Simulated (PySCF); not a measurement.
Ligands exchanged one at a time, In NH2-N(CH3)2. All species are isolated molecules in the gas phase. One relaxed conformer stands for each flexible species; it need not be the lowest. Strings in code marks are SMILES.

The S1–T1 gap (TDA) from two functionals at the same geometries (PBE0-D3(BJ)/def2-SVP), both in PySCF: PBE-D3(BJ)/def2-TZVP and M06-2X/def2-TZVP. Excitations are Tamm–Dancoff values on a coarser integration grid. The basis has no diffuse functions, so Rydberg states are missing or too high.

```csv
species,PBE-D3(BJ)/def2-TZVP (eV),M06-2X/def2-TZVP (eV)
0 of 3 NH2 replaced by N(CH3)2 (`[NH2][In]([NH2])[NH2]`),0.62,0.76
1 of 3 NH2 replaced by N(CH3)2 (`[NH2][In]([N](C)C)[NH2]`),0.27,0.40
2 of 3 NH2 replaced by N(CH3)2,0.29,0.38
```

Over these rows, drawn at random from the members with no instability flagged (it was tested for open shells, ions and some series alone), PBE minus M06-2X: mean -0.12 eV, from -0.14 eV to -0.09 eV.
